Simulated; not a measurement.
Cost and result up the ladder for TiCp2(OMe) (C₁₁H₁₃OTi) (26 atoms). Charge 0, multiplicity 2. Geometry: r2SCAN-D4/def2-SVP.

Cartesian coordinates in Å:
```
Ti 0.1090 -0.0135 0.0741
C -1.5363 -0.4938 -1.5966
C -1.3532 0.9101 -1.5808
C -1.7509 1.3965 -0.3060
C -2.2051 0.2839 0.4542
C -2.0480 -0.8909 -0.3317
H -1.2762 -1.1639 -2.4172
H -0.9277 1.5092 -2.3871
H -1.7397 2.4378 0.0185
H -2.5907 0.3220 1.4723
H -2.3058 -1.9072 -0.0310
C 2.0242 -0.2330 1.4398
C 1.1517 -1.3008 1.7779
C -0.0048 -0.7369 2.3856
C 0.1465 0.6702 2.4010
C 1.3957 0.9894 1.7989
H 2.9692 -0.3293 0.9073
H 1.3414 -2.3629 1.6173
H -0.8696 -1.2934 2.7496
H -0.5809 1.3897 2.7789
H 1.8075 1.9903 1.6626
O 1.3389 -0.1872 -1.2656
C 1.6509 -0.2348 -2.6090
H 0.7674 -0.0660 -3.2617
H 2.0808 -1.2185 -2.8823
H 2.4058 0.5331 -2.8689
```

The program on 2 threads of AMD EPYC 7R13 on a shared host and a share (18 GiB) of an NVIDIA H100 80GB HBM3. Times are rough, and most runs start from the orbitals of an earlier one. CAM-B3LYP-D4/def2-TZVP serves as the yardstick here, not as an exact answer. Differences are given only for rows in sets of like size (and for xTB, whose basis is part of the method), since another set adds its own error. Binding counts from free atoms at the same level (Ti triplet, C triplet, H doublet, O triplet; other spins of the atoms weren't run), without zero-point energy or a counterpoise term.

Correlated methods freeze 17 core orbitals; core or outer-core shells of Ti are correlated, in sets that lack core-valence functions. Single mean-field runs in def2-TZVP are fitted with def2-universal-jkfit. No other spin state of charge 0 was run.

Correlated methods converge slowly with the basis.

| level | functions | binding energy per atom (eV) | difference from CAM-B3LYP-D4/def2-TZVP (eV) |
| --- | --- | --- | --- |
| PBE0-D4/def2-TZVP | 495 | 4.86 | 0.07 |
| CAM-B3LYP-D4/def2-TZVP | 495 | 4.79 | 0.00 |
| BHLYP-D4/def2-TZVP | 495 | 4.61 | -0.18 |
| MP2/def2-TZVP | 495 | 4.78 | -0.01 |
| PBE-D4/def2-SVP | 264 | 5.05 | – |
| PBE0-D4/def2-SVP | 264 | 4.93 | – |

Estimate how long each takes.

PBE-D4/def2-SVP 7 s; PBE0-D4/def2-SVP 8.5 s; MP2/def2-TZVP 9 s; CAM-B3LYP-D4/def2-TZVP 9 s; BHLYP-D4/def2-TZVP 10 s; PBE0-D4/def2-TZVP 12 s. On shared hardware such times vary by a factor of up to 3.
